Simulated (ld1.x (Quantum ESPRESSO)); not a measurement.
Values are calculated unless marked as measured or tabulated.
# Pseudopotentials across the periodic table

Generated with ld1.x 7.5 (TM, RRKJ, ultrasoft, PAW), atompaw 4.2 or ONCVPSP 4.0.1. The cutoff is in Ry: for ld1.x and atompaw files where the sum of valence levels is converged to 10 mRy in a Bessel basis, for ONCV files where the hardest occupied wave has 1 mHa per electron of residual kinetic energy. The error is the largest all-electron minus pseudo excitation energy over each file’s own four to seven test configurations (ionisations up to +4, promotions, holes and added fractions of an electron), all of which were solved. The labels leave out finer settings (local radius, basis sizes, second energies), which also bear on the numbers. Spin-polarised tests are not counted. The rows are a selection from randomly drawn settings: files with unsolved tests, undetermined cutoffs or missed reference levels are left out.

```tsv
element	potential	cutoff (Ry)	largest error (meV)	bound ghosts
O	TM, PBE, fully relativistic, rc 0.75/1.95 (sp), local s, core correction yes, reference 2s2 2p2	90	+1359	none
Al	PAW, PBEsol, non-relativistic, rc 1.00/1.35 (sp), local smoothed, core correction yes, reference 2s2 2p6 3s2 3p0	70	-4.5	none
Cl	ultrasoft, PBE, scalar-relativistic, rc 1.25/1.20 (sp), local smoothed, core correction no, reference 3s2 3p5	25	+87	none
Lr	TM, PBE, scalar-relativistic, rc 3.20/4.05/2.60 (spd), local s, core correction yes, reference 6d1 7s2 7p0	12	-101	none
```

(1) Fill in the row for Al: RRKJ, PBE, scalar-relativistic, rc 1.80/1.75 (sp), local p, core correction yes, reference 3s1.5 3p0.

(2) Fill in the row for B: ultrasoft, PBEsol, non-relativistic, rc 1.35/2.65 (sp), local smoothed, core correction yes, reference 2s2 2p0.5.

Answers

(1) cutoff 15 Ry, largest error +11 meV, bound ghosts: none.

(2) cutoff 12 Ry, largest error +26 meV, bound ghosts: none.

Run times: 6 timed runs behind this took 0.95 to 2.1 s of wall time each (median 1.2 s), on one thread (processor not recorded).
